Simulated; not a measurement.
Reactions of CH9GaSSi2, SMILES `C[SiH2]S[SiH2][GaH2]`.

Gas-phase electronic energies from the program, PBE0-D4/def2-TZVP geometries. CBS: MP2 limit from def2 TZ/QZ plus the TZ coupled-cluster correction, frozen cores. This one scheme is used for every species, atoms too. For atomizations the MP2-based limit and the directly extrapolated one differ by several kJ/mol either way, and by 10 to 25 for some Ge, Se and Sn compounds, so smaller differences from it don't rank the levels. Functionals use def2-TZVPP. No spin–orbit coupling; open shells (•) take unrestricted orbitals. Spin–orbit coupling would lower the free atoms: a little for C, S, Si; clearly for Ga. For Ga outer-core shells are correlated without core-valence functions, so the limit isn't a true one: a few kJ/mol of doubt a bond, and 10 to 20 or more in all where bonds break to atoms. Scalar relativity is left out up to krypton. One conformer a species, not always the lowest. Close contacts that the SMILES don't draw, and that count in the energies: Ga···O 2.21 Å in `OB[NH][GaH2]`.

```
                                                                      reaction  B2PLYP (kJ/mol)
                   `C[SiH2]S[SiH2][GaH2]` + H₂O → `C[SiH2]O` + `S[SiH2][GaH2]`              -33
                        `C[SiH2]S[SiH2][GaH2]` → `[GaH2]`• + `C[SiH2]S[SiH2]`•              276
            `C[SiH2]S[SiH2][GaH2]` + `NBO` → `OB[NH][GaH2]` + `C[SiH2]S[SiH3]`              -25
`C[SiH2]S[SiH2][GaH2]` + `FC[SiH3]` → `F[CH]([SiH3])[GaH2]` + `C[SiH2]S[SiH3]`               29
`C[SiH2]S[SiH2][GaH2]` + `[NH2][AlH2]` → `[NH2][AlH][GaH2]` + `C[SiH2]S[SiH3]`               -7
 `C[SiH2]S[SiH2][GaH2]` + `FC[SiH3]` → `[SiH3][CH2][GaH2]` + `C[SiH2]S[SiH2]F`             -242
  `C[SiH2]S[SiH2][GaH2]` + `[OH][AlH2]` → `[AlH2][O][GaH2]` + `C[SiH2]S[SiH3]`              -77
                     `C[SiH2]S[SiH2][GaH2]` + H₂ → `C[SiH2]S[SiH3]` + `[GaH3]`               -9
                         `C[SiH2]S[SiH2][GaH2]` → C• + Ga• + 9 H• + S• + 2 Si•             4220
                   `C[SiH2]S[SiH2][GaH2]` + PH₃ → `C[SiH2]P` + `S[SiH2][GaH2]`               45
```

(1) Give the CCSD(T)/CBS values in the same order. (Best estimate.)

Largest T1 diagnostic: 0.015, for `[AlH2][O][GaH2]`.

Answers

(1) Computed: -13, 312, -20, 34, 1, -242, -60, 8, 4312, 54 kJ/mol.

Wall-clock times of runs on species here (2 to 14 atoms): PBE0-D4/def2-TZVPP single point (21 runs), 0.05 to 13 s each on 2 to 4 threads, plus one NVIDIA H100 GPU for one of the runs; PBE0-D4/def2-TZVP relaxation (21 runs), 0.15 s to 2.8 min each on 2 to 4 threads, plus one NVIDIA H100 GPU for 2 of the runs; CCSD(T)/def2-TZVPP single point (21 runs), 0.1 s to 9.5 min each on 2 to 4 threads, plus one NVIDIA H100 GPU for 2 of the runs; PBE0-D4/def2-TZVP vibrational analysis (20 runs), 0.15 s to 4.1 min each on 2 to 4 threads, plus one NVIDIA H100 GPU for 2 of the runs. They ran on various AMD EPYC and Arm Neoverse processors (where recorded). Some hosts and some GPUs were shared, and the program was a development build.
